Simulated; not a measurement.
`C/C=C1\N[SiH2]1`. Charge 0, multiplicity 1. The structure was optimised at the PBE0-D4/def2-TZVP level.

```xyz
12

C     0.180   -0.369   -1.956
C     0.404    0.569   -0.816
C    -0.033    0.364    0.419
N    -0.766   -0.653    1.077
Si   -0.201    0.528    2.204
H     1.118   -0.817   -2.303
H    -0.495   -1.181   -1.678
H    -0.259    0.148   -2.814
H     0.957    1.483   -1.008
H    -0.637   -1.638    0.897
H    -1.229    1.332    2.900
H     0.960    0.234    3.076
```

Q: What is the dipole moment at B3LYP/def2-TZVPP? (Best estimate.)

A: the program gave: 1.18 D, with components (0.48, -0.65, 0.86) D in this frame, pointing from negative to positive charge.

Q: And with PBE, r2SCAN, ωB97M-V? (An estimate is asked.)

A: Computed: PBE 1.11 D, r2SCAN 1.15 D, ωB97M-V 1.22 D.

Q: Give the Mulliken charges with B3LYP, ωB97M-V, r2SCAN in def2-TZVPP. (Best estimate.)

A: Computed: 
```
atom  B3LYP  ωB97M-V  r2SCAN
  C1  -0.22    -0.27   -0.10
  C2  -0.20    -0.18   -0.20
  C3   0.06     0.02    0.01
  N4  -0.37    -0.37   -0.39
 Si5   0.40     0.35    0.48
  H6   0.09     0.11    0.05
  H7   0.07     0.08    0.03
  H8   0.09     0.11    0.05
  H9   0.09     0.10    0.07
 H10   0.14     0.12    0.15
 H11  -0.06    -0.02   -0.07
 H12  -0.07    -0.03   -0.08
```

B3LYP here is the variant with VWN-RPA as its local correlation; programs differ in this.

Wall times of runs on this molecule (12 atoms): PBE0-D4/def2-TZVPP single point, 2.4 s; B97M-V/def2-TZVPP single point, 8 s; wB97M-V/def2-TZVPP single point, 9.5 s; PBE0-D4/def2-TZVP relaxation, 30 s; PBE0-D4/def2-TZVP vibrational analysis, 2.2 min. They ran on 4 threads of Arm Neoverse V2. The hosts were shared, and the program was a development build.
